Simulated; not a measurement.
Values are calculated unless marked as measured or tabulated.
Species: Md IV. Configuration: [Rn] 5f12 (the NIST ground configuration). Level of theory: scalar-relativistic Kohn-Sham, BP86, spin-polarised, spherical densities, finite nucleus; open shells are filled with parallel spins first (spin-orbit coupling, left out, can overturn this in heavy ions); Fermi nuclear charge, rms radius 5.89 fm (estimated from 0.836 A^(1/3) + 0.57 fm) (a radial shooting solver on a logarithmic mesh with Libxc functionals).

Unscreened Slater integrals over Kohn-Sham orbitals (eV). They are taken over the spin-up orbitals.

\begin{tabular}{lr}
integral & value \\ \hline
F0(5f,5f) & 24.084 \\
F2(5f,5f) & 11.950 \\
F4(5f,5f) & 7.8095 \\
F6(5f,5f) & 5.7382 \\
F0(5f,6p) & 18.419 \\
F2(5f,6p) & 7.8962 \\
G2(5f,6p) & 4.8900 \\
G4(5f,6p) & 3.6477 \\
F0(5f,6s) & 21.546 \\
G3(5f,6s) & 6.5008 \\
F0(6p,6p) & 16.089 \\
F2(6p,6p) & 8.8166 \\
F0(6p,6s) & 17.684 \\
G1(6p,6s) & 10.746 \\
F0(6s,6s) & 20.148 \\
\end{tabular}

Derived for the open shells (J is the average intra-shell exchange parameter used in DFT+U). 5f: F4/F2 = 0.654, F6/F2 = 0.480, J = (286 F2 + 195 F4 + 250 F6)/6435 = 0.9907 eV.

Time and hardware: the run behind this took 0.37 s of wall time on one thread (processor not recorded).
